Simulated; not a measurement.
Reactions of CH3BF2O (`COB(F)F`).

Calculated with an electronic-structure code (gas phase, PBE0-D4/def2-TZVP geometries, no zero-point term in ΔE). CCSD(T)/CBS is the MP2 limit (def2-TZVPP, def2-QZVPP) plus CCSD(T) − MP2 in def2-TZVPP, frozen cores. This one scheme is used for every species, atoms too. Functionals use def2-TZVPP. No spin–orbit coupling; open shells (•) take unrestricted orbitals. Spin–orbit coupling would lower the free atoms: a little for B, C, F, O. For Br outer-core shells are correlated without core-valence functions, so the limit isn't a true one: a few kJ/mol of doubt a bond, and 10 to 20 or more in all where bonds break to atoms. Scalar relativity is left out up to krypton. One conformer a species, not always the lowest.

```csv
reaction,CCSD(T)/CBS(def2) (kJ/mol)
`COB(F)F` → B• + C• + 2 F• + 3 H• + O•,3512
`COB(F)F` + `O[SiH3]` → `COB(F)O[SiH3]` + H–F,6
`COB(F)F` + HBr → `COB(F)Br` + H–F,?
`COB(F)F` → `[CH2]` (triplet) + `OB(F)F`,381
`COB(F)F` + `C=N` → `C=NB(F)F` + CH₃OH,?
`COB(F)F` + `[NH2][AlH][SiH2]S` → `CS[SiH2][AlH][NH2]` + `OB(F)F`,?
`COB(F)F` + HCl → `COB(F)Cl` + H–F,55
`COB(F)F` + `CNC` → `CN(C)C` + `OB(F)F`,-39
`COB(F)F` → `FBF` + `C=O`,234
`COB(F)F` + CH₃NH₂ → `CNB(F)F` + CH₃OH,11
```

Problem. Fill in the missing values. (An estimate is asked.)

Solution. The program gave: `COB(F)F` + HBr → `COB(F)Br` + H–F: +62.6 kJ/mol; `COB(F)F` + `C=N` → `C=NB(F)F` + CH₃OH: +70.8 kJ/mol; `COB(F)F` + `[NH2][AlH][SiH2]S` → `CS[SiH2][AlH][NH2]` + `OB(F)F`: -41.5 kJ/mol.

Largest T1 diagnostic: 0.015, for `C=O`.

Wall times of runs on species here (2 to 13 atoms): PBE0-D4/def2-TZVPP single point (21 runs), 0.15 to 5.5 s each; CCSD(T)/def2-TZVPP single point (21 runs), 0.25 s to 5.4 min each; PBE0-D4/def2-TZVP relaxation (21 runs), 0.65 to 81 s each; PBE0-D4/def2-TZVP vibrational analysis (21 runs), 1.2 s to 3.4 min each. They ran on 2 to 4 threads of various AMD EPYC, Arm Neoverse and Intel Xeon processors (where recorded). Some hosts were shared with other jobs. The program was a development build.
